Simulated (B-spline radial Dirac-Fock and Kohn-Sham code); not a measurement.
**Relativistic shifts of the levels of Fr⁶²⁺**

System: the Fr⁶²⁺ ion in the configuration [Ar] 3d7.

Both columns are ΔSCF binding energies of the configuration average from a radial B-spline solver: non-relativistic Hartree-Fock with a point nucleus, and Dirac-Fock with a finite nucleus and the Coulomb interaction alone, averaged over the two j levels with weights 2j+1.

| shell | Hartree-Fock (eV) | Dirac-Fock (eV) | shift (eV) | shift (%) |
| --- | --- | --- | --- | --- |
| 1s | 94122.4 | 106015.6 | +11893.26 | +12.64 |
| 2s | 19552.8 | 22885.0 | +3332.20 | +17.04 |
| 2p | 19019.1 | 20217.0 | +1197.97 | +6.30 |
| 3s | 7515.8 | 8471.1 | +955.34 | +12.71 |
| 3p | 7272.7 | 7682.1 | +409.43 | +5.63 |
| 3d | 6872.2 | 6915.6 | +43.33 | +0.63 |

Relativity binds 1s, 2s, 2p, 3s, 3p, 3d more strongly, among those listed most of all 2s in relative terms.

Values without a named source are computed, but for edge energies of neutral atoms, which are taken from tables.
